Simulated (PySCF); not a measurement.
Bonds: Hf1-C3, Hf1-C4, Hf1-C5, Hf1-C7, Hf1-C8, Hf1-Cl18, Hf1-Cl19, Hf1-Cl20, C2-C3, C3-C4, C3-C8, C4-C5, C5-C6, C5-C7, C7-C8. C2 carries H9, H10, H11; C4 carries H12; C6 carries H13, H14, H15; C7 carries H16; C8 carries H17.

Calculated, not measured (PySCF): B3LYP/pcSseg-1 (def2-TZVP on Hf) with gauge-including orbitals, PBE0-D3(BJ)/def2-SVP geometry. Equivalent nuclei averaged, single conformer, gas phase, scalar relativity only through the core potential.

Scale: 13C (179.24 ppm), 1H (31.38 ppm) against TMS; 35Cl (930.46 ppm) vs HCl (reference shieldings calculated alike).

```tsv
atoms	nucleus	count	δ (ppm)
C3/C5	13C	2	134.5
H16/H17	1H	2	?
H9/H10/H11/H13/H14/H15	1H	6	?
C4	13C	1	122.4
H12	1H	1	6.24
C2/C6	13C	2	17.4
Cl18/Cl19/Cl20	35Cl	3	363
C7/C8	13C	2	120.9
```

Fill in the missing shifts.

Results:


- H16/H17: 6.29 ppm, hydrogen on a carbon bonded to 2 C, Hf
- H9/H10/H11/H13/H14/H15: 2.32 ppm, hydrogen on a carbon bonded to C

Hf is described by an effective core potential, so it has no shielding of its own here; spin–orbit effects on the atoms bonded to it, which can be large, are absent, and the values of these neighbours are rough. Shifts are as computed, not scaled to solution data. Of 1211 compounds with measured shifts, 218 miss one by over three times the rms of a fit or turn the order of signals round; such compounds aren't used in these exercises. The averaged Cl atoms aren't alike in the static structure (σ from 558 to 580 ppm); the average presumes fast exchange among these sites.

Time and hardware: the B3LYP/pcSseg-1 Hf:def2-TZVP NMR shielding run behind this (20 atoms in its input) took 2.1 min of wall time on one thread of AMD EPYC, with a peak memory of 1.6 GiB. The host was shared, so the time is rough.
